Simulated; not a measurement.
`[CH3][Ga]([F])[SH]`, relaxed with RKS PBE0-D4/def2-TZVP from a GFN2-xTB geometry. The force threshold is 0.005 eV/Å; the program also tests the step.

Total charge 0; spin multiplicity 1.

Start:

```xyz
8

C    -1.175    0.212    0.463
Ga    0.842    0.063    0.183
F     1.796    0.632    1.549
S     2.101   -0.674   -1.514
H    -1.371    0.151    1.532
H    -1.698   -0.587   -0.061
H    -1.523    1.175    0.090
H     1.027   -0.972   -2.241
```

Problem. How much energy does the relaxation release, and in how many steps? (Estimate.)

Solution. The calculation gave: 2.04 kcal/mol, in 34 steps, 3 of them rejected.

Problem. Which bonds change most? (Estimate.)

Solution. Computed: C1–Ga2 from 2.042 to 1.946 Å; Ga2–S4 from 2.237 to 2.191 Å; S4–H8 from 1.331 to 1.344 Å; C1–H5 from 1.088 to 1.091 Å.

Problem. Give the relaxed structure. (Estimate.)

Solution. The calculation gave: 
```xyz
8

C    -1.125    0.207    0.430
Ga    0.805    0.140    0.186
F     1.825    0.894    1.406
S     2.024   -0.743   -1.405
H    -1.385   -0.266    1.378
H    -1.649   -0.298   -0.381
H    -1.447    1.250    0.473
H     0.953   -1.183   -2.087
```

Wall times of runs on this molecule (8 atoms): PBE0-D4/def2-TZVP relaxation, 90 s; PBE0-D4/def2-TZVP vibrational analysis, 93 s. They ran on 4 threads of Arm Neoverse V1 (where recorded). Some hosts were shared, so the times are rough. The program was a development build.
